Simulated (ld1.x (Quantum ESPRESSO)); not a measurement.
## Configuration tests for strontium (TM)

```json
{
  "Element": "Sr (Z = 38)",
  "Generator": "ld1.x (Quantum ESPRESSO) 7.5",
  "Type": "norm-conserving Troullier–Martins (Kleinman–Bylander form)",
  "Functional": "PBEsol",
  "Relativity": "scalar-relativistic",
  "Frozen core": "[Ar] 3d10",
  "Valence charge": "10",
  "Reference configuration": "4s2 4p6 4d0.5 5s1.5 5p0",
  "Partial waves": "4s (bound): rc 1.90 bohr; 4d (bound): rc 3.85 bohr; 4p (bound): rc 2.55 bohr",
  "Local potential": "the p channel",
  "Core correction": "a·sin(br)/r model core inside 1.78 bohr"
}
```

Occupied shells without a wave of their own: 5s. They enter only through the test configuration that unscreens the potential, and ld1.x also counts them in the model core charge.

Energies are relative to the spin-unpolarised reference configuration 4s2 4p6 4d0.5 5s1.5 5p0; without spin polarisation the order of configurations can differ from experiment.

ld1.x takes every shell without a wave as core, so the model core holds the 5s electrons as well and exchange and correlation see them twice. This cancels in the reference configuration, but the file is broken for other ones, and its errors say nothing about a proper core correction.

```csv
valence configuration,charge,ΔE all-electron (eV),error AE − PS (meV)
4s2 4p6 4d0 5s2 5p0,0,-1.149,+68
4s2 4p6 4d0 5s1 5p0,+1,4.747,-194
4s2 4p6 4d0 5s0 5p0,+2,15.642,-973
4s2 4p5 4d0 5s2 5p0,+1,27.150,+167
4s2 4p6 4d0 5s0 5p1,+1,7.670,-316
4s2 4p6 4d0 5s0 5p2,0,3.573,-222
4s1 4p6 4d0 5s2 5p0,+1,45.849,+205
```

Levels in the configuration 4s2 4p5 4d0 5s2 5p0:

```
level  all-electron (eV)  pseudo (eV)
   4s            -52.725      -52.550
   4p            -34.080      -33.947
   5s            -10.028      -10.280
```

These tests converged, but a pseudo level misses the all-electron one widely, so the file describes the atom poorly there or has found another state: 4s2 4p6 4d0 5s0 5p0: empty 5p by 4.3 eV. ld1.x printed “convergence not achieved” for 6 of the counted tests; their residual had stalled under 1e-8, short of the target of 1e-14.

Run time: the calculation behind this took 4.4 s on one thread (processor not recorded).
